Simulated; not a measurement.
Spin polarisation of the 7s1 shell in Rg. Start: [Rn] 5f14 6d10 7s(up 0.5, down 0.5); electrons of 7s are moved from spin down to spin up, other shells keep equal spins. Method: non-relativistic Kohn-Sham, TPSS, spin-polarised, spherical densities, point nucleus; meta-GGA in the generalised Kohn-Sham scheme; computed with a radial shooting solver on a logarithmic mesh with Libxc functionals.

[
 {"moment (Bohr magnetons)": "0", "E - E(0) (eV)": "0.000", "e(7s up) (eV)": "-3.508", "e(7s down) (eV)": "-3.508", "6d down minus up (eV)": "0.000", "6p down minus up (eV)": "0.000"},
 {"moment (Bohr magnetons)": "0.25", "E - E(0) (eV)": "-0.012", "e(7s up) (eV)": "-3.603", "e(7s down) (eV)": "-3.416", "6d down minus up (eV)": "0.048", "6p down minus up (eV)": "0.002"},
 {"moment (Bohr magnetons)": "0.5", "E - E(0) (eV)": "-0.046", "e(7s up) (eV)": "-3.695", "e(7s down) (eV)": "-3.332", "6d down minus up (eV)": "0.096", "6p down minus up (eV)": "0.005"},
 {"moment (Bohr magnetons)": "0.75", "E - E(0) (eV)": "-0.102", "e(7s up) (eV)": "-3.781", "e(7s down) (eV)": "-3.256", "6d down minus up (eV)": "0.143", "6p down minus up (eV)": "0.008"},
 {"moment (Bohr magnetons)": "1", "E - E(0) (eV)": "-0.178", "e(7s up) (eV)": "-3.856", "e(7s down) (eV)": "-3.149", "6d down minus up (eV)": "0.187", "6p down minus up (eV)": "0.011"}
]

At moment 1 the spin-polarisation energy is -0.178 eV and the 7s exchange splitting 0.707 eV, that is 0.707 eV per Bohr magneton; E = -I m^2/4 would give I = 0.712 eV.

Cost: 5 timed runs behind this took 0.22 to 0.23 s of wall time each (median 0.23 s), on one thread (processor not recorded).
